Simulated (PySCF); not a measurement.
Isomers of C6H11NSi, mass 125.066 u with the commonest isotopes. Method: PBE0/pcSseg-1 in PySCF (dipole) on a GFN2-xTB geometry, gas phase. One conformer each, none proved a minimum here; rigid rotors.

Question: Order these by rotational constant C, largest first.
A. `[CH3:1][SiH2:2][CH2:3]/[CH:4]=[CH:5]\[CH2:6][C:7]#[N:8]` with C1–Si2–C3–C4 180°, Si2–C3–C4–C5 90°, C4–C5–C6–C7 -103°
B. `[N:1]#[C:2][CH2:3][C@@H:4]1[CH2:5][CH2:6][SiH2:7][CH2:8]1` with C2–C3–C4–C5 60°, C3–C4–C5–C6 -176°, C4–C5–C6–Si7 38°, C5–C6–Si7–C8 -13°, C6–Si7–C8–C4 -14°
C. `[CH:1]#[C:2][CH2:3]/[CH:4]=[N:5]\[SiH:6]([CH3:7])[CH3:8]` with C2–C3–C4–N5 115°, C4–N5–Si6–C7 133°
D. `[CH2:1]=[N:2][C@:3]1([C:4](=[CH2:5])[CH3:6])[CH2:7][SiH2:8]1` with C1–N2–C3–C4 -14°, N2–C3–C4–C5 89°

Answer: D (1264 MHz), B (986.2 MHz), A (752.8 MHz), C (710.9 MHz).

Question: Order these by radius of gyration √(Σ m r²/M), smallest first.
A. `[CH3:1][SiH2:2][CH2:3]/[CH:4]=[CH:5]\[CH2:6][C:7]#[N:8]` with C1–Si2–C3–C4 180°, Si2–C3–C4–C5 90°, C4–C5–C6–C7 -103°
B. `[CH:1]#[C:2][CH2:3]/[CH:4]=[N:5]\[SiH:6]([CH3:7])[CH3:8]` with C2–C3–C4–N5 115°, C4–N5–Si6–C7 133°
C. `[N:1]#[C:2][CH2:3][C@@H:4]1[CH2:5][CH2:6][SiH2:7][CH2:8]1` with C2–C3–C4–C5 60°, C3–C4–C5–C6 -176°, C4–C5–C6–Si7 38°, C5–C6–Si7–C8 -13°, C6–Si7–C8–C4 -14°
D. `[CH2:1]=[N:2][C@:3]1([C:4](=[CH2:5])[CH3:6])[CH2:7][SiH2:8]1` with C1–N2–C3–C4 -14°, N2–C3–C4–C5 89°

Answer: D (1.969 Å), C (2.146 Å), A (2.383 Å), B (2.439 Å).

Question: Order these by rotational constant A, largest first.
A. `[CH3:1][SiH2:2][CH2:3]/[CH:4]=[CH:5]\[CH2:6][C:7]#[N:8]` with C1–Si2–C3–C4 180°, Si2–C3–C4–C5 90°, C4–C5–C6–C7 -103°
B. `[CH2:1]=[N:2][C@:3]1([C:4](=[CH2:5])[CH3:6])[CH2:7][SiH2:8]1` with C1–N2–C3–C4 -14°, N2–C3–C4–C5 89°
C. `[CH:1]#[C:2][CH2:3]/[CH:4]=[N:5]\[SiH:6]([CH3:7])[CH3:8]` with C2–C3–C4–N5 115°, C4–N5–Si6–C7 133°
D. `[N:1]#[C:2][CH2:3][C@@H:4]1[CH2:5][CH2:6][SiH2:7][CH2:8]1` with C2–C3–C4–C5 60°, C3–C4–C5–C6 -176°, C4–C5–C6–Si7 38°, C5–C6–Si7–C8 -13°, C6–Si7–C8–C4 -14°

Answer: C (3405 MHz), D (3276 MHz), A (2436 MHz), B (2140 MHz).

```tsv
SMILES	point group	Ia (u·Å²)	Ib (u·Å²)	Ic (u·Å²)	κ	μa (D)	μb (D)	μc (D)
C#CC/C=N\[SiH](C)C	C1	148.41	628.98	710.93	-0.93	0.66	0.35	0.62
C[SiH2]C/C=C\CC#N	C1	207.48	542.16	671.36	-0.79	1.93	3.21	1.86
C=N[C@]1(C(=C)C)C[SiH2]1	C1	236.15	333.99	399.86	-0.43	0.59	0.84	0.45
N#CC[C@@H]1CC[SiH2]C1	C1	154.29	485.44	512.45	-0.95	2.04	1.34	2.98
```

Timing: 4 timed runs behind this (PBE0/pcSseg-1 NMR shielding; inputs of 19 atoms) took 24 to 68 s of wall time each, on one thread of various AMD EPYC and Arm Neoverse processors. The hosts were shared with other jobs, which can slow a run.
